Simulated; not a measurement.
Two structures of CH$_{10}$N$_{2}$Si, singlet, reached by relaxing down either side of one saddle point (PBE0-D4/def2-TZVP). Energies are electronic, without zero-point energy. Program: an electronic-structure code. Basis: def2-TZVPP and def2-QZVPP. Cores are frozen in the correlated methods. Extrapolation: Hartree–Fock as exp(−7.88 √X), correlation as X^−2.97. First:

| atom | x (Å) | y (Å) | z (Å) |
| --- | --- | --- | --- |
| Si1 | -1.2003 | -0.6037 | -1.6040 |
| N2 | -0.8570 | -1.6114 | -0.2341 |
| H3 | 0.0543 | 0.0939 | -1.9773 |
| H4 | -2.2600 | 0.3537 | -1.2076 |
| H5 | -1.6811 | -1.3436 | -2.8100 |
| H6 | -0.1556 | 0.1732 | 1.0343 |
| N7 | 0.1907 | 1.1221 | 1.1331 |
| C8 | 1.6327 | 1.1545 | 0.9784 |
| H9 | -1.6377 | -2.0655 | 0.2167 |
| H10 | -0.0908 | -2.2637 | -0.3146 |
| H11 | -0.0802 | 1.4557 | 2.0488 |
| H12 | 1.9901 | 2.1847 | 1.0506 |
| H13 | 2.1989 | 0.5533 | 1.7061 |
| H14 | 1.8957 | 0.7970 | -0.0204 |

Second:

```
14
angstrom
Si -1.0170 0.8117 -0.9597
N 0.1242 -2.3260 0.1399
H -0.3608 -0.0592 -1.9808
H -1.7716 1.8803 -1.6688
H -1.9902 -0.0626 -0.2407
H 0.5671 -3.1541 0.5189
N 0.0755 1.6115 0.0768
C 1.0343 0.9942 0.9671
H -0.8666 -2.3951 0.3383
H 0.2260 -2.3627 -0.8671
H 0.1025 2.6162 0.0546
H 2.0674 1.2421 0.6953
H 0.8770 1.2963 2.0092
H 0.9317 -0.0923 0.9169
```

(1) Which bonds change from the first to the second?

(2) Give the saddle point's structure and its height above each. (An estimate is asked for; the value comes from the calculation.)

No T1 diagnostic of these runs exceeds 0.010.

## Answers

(1) SiNH₅ ([NH2][SiH3]) + CH₅N ([CH3][NH2]) → CH₇NSi ([CH3][NH][SiH3]) + NH₃; bonds formed: Si1–N7, N2–H6; bonds broken: Si1–N2, H6–N7.

(2) Computed: 1.461 eV above the first and 1.475 eV above the second (CCSD(T) at an estimated basis limit (MP2 extrapolated from triple and quadruple zeta, plus CCSD(T) − MP2 in triple zeta)).
```json
{"atom": "Si1", "x (Å)": "-0.8005", "y (Å)": "0.0208", "z (Å)": "-0.9988"}
{"atom": "N2", "x (Å)": "-0.6534", "y (Å)": "-1.5910", "z (Å)": "0.0475"}
{"atom": "H3", "x (Å)": "0.3829", "y (Å)": "0.5779", "z (Å)": "-1.7371"}
{"atom": "H4", "x (Å)": "-2.0075", "y (Å)": "0.8562", "z (Å)": "-0.6980"}
{"atom": "H5", "x (Å)": "-1.3931", "y (Å)": "-0.7540", "z (Å)": "-2.1756"}
{"atom": "H6", "x (Å)": "-0.2658", "y (Å)": "-0.7998", "z (Å)": "0.8432"}
{"atom": "N7", "x (Å)": "0.0125", "y (Å)": "0.5822", "z (Å)": "0.7299"}
{"atom": "C8", "x (Å)": "1.4075", "y (Å)": "0.9707", "z (Å)": "0.7253"}
{"atom": "H9", "x (Å)": "-1.5375", "y (Å)": "-2.0549", "z (Å)": "0.2187"}
{"atom": "H10", "x (Å)": "0.0018", "y (Å)": "-2.2753", "z (Å)": "-0.3107"}
{"atom": "H11", "x (Å)": "-0.5498", "y (Å)": "1.2785", "z (Å)": "1.2026"}
{"atom": "H12", "x (Å)": "1.6099", "y (Å)": "1.8300", "z (Å)": "0.0701"}
{"atom": "H13", "x (Å)": "1.7696", "y (Å)": "1.2146", "z (Å)": "1.7296"}
{"atom": "H14", "x (Å)": "2.0231", "y (Å)": "0.1444", "z (Å)": "0.3532"}
```

Labels in which every atom is bracketed show which atoms are joined, not bond orders.

For scale, one of the runs: CCSD(T)/def2-TZVPP, 275 basis functions, launched by `dft run in.yaml --threads 8 --pin off --events-out ev --progress --plain --max-ram 19148MiB`. Hardware: 8 CPU threads of an Arm Neoverse V1, shared host. Wall time 110 s; peak host memory 7.5 GiB.
